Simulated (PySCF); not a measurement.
Compound: Cu(CO)Me, C2H3CuO (singlet state).
Bonds: Cu1–C2, Cu1–C4, C2–O3. Hydrogens: H5, H6, H7 on C4.

Computed with PBE0-D3(BJ)/def2-SVP geometry optimisation, gas phase (PySCF 2.14.0).

Task: How far are the bound atoms from Cu1?

Result: 2 atoms: C2 1.840 Å, C4 1.920 Å. The nearest atom not counted as bound is H6, at 2.54 Å (others tie with it).

Task: What is the shape at Cu1?

Result: Linear: angle 179.9°. The Cu–C distances aren't all alike: 1.840 to 1.920 Å.

Task: What are the other bond lengths?

Result: C2–O3 1.130 Å; C4–H5, C4–H6, C4–H7 1.104 Å.

Task: Give some angles away from the centre.

Result: Cu1–C2–O3 179.4°.

Task: What are the rotational constants (commonest isotopes, rigid rotor)?

Result: A = 158788, B = 2205, C = 2205 MHz: a prolate symmetric top.

Point group: C3v (tolerance 0.08 Å). Charge 0, singlet. No PBE0-D3(BJ)/def2-SVP frequencies stand behind this structure, so it isn't proved a minimum.

Timing: the PBE0-D3(BJ)/def2-SVP geometry optimisation behind this (7 atoms in its input) took 24 s on one thread (processor not recorded).
